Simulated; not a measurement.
These are the eigenvalues of the occupied orbitals of an atom or ion with whole-number occupations (Ry). All-electron calculation, non-relativistic Kohn-Sham, exchange-only B88, spin-polarised, spherical densities, point nucleus. Program: a radial shooting solver on a logarithmic mesh with Libxc functionals.

orbital  eigenvalue
1s        -6414.069
2s        -1093.703
2p        -1055.353
3s        -266.7781
3p        -248.3136
3d        -213.8192
4s        -62.44518
4p        -54.16718
4d        -38.81203
4f        -17.78498
5s        -11.69410
5p         -8.72697
5d         -3.72784
6s         -1.16482
6p         -0.50597

Which element is it, and in what charge state? The configuration may be excited. Open shells, if any, are filled with parallel spins first.

Answer. Z = 86, radon, charge 0: Rn in [Rn]. The list shows which subshells hold electrons but not how many an open one holds; the 1s level, -3207 hartree, gives Z - s = 80.1 by -(Z - s)^2/2, which with screening narrows Z to a few neighbours, and the depths of the outer levels then fix element, charge and occupations together.

Timing: the calculation behind this took 0.41 s on one thread (processor not recorded).
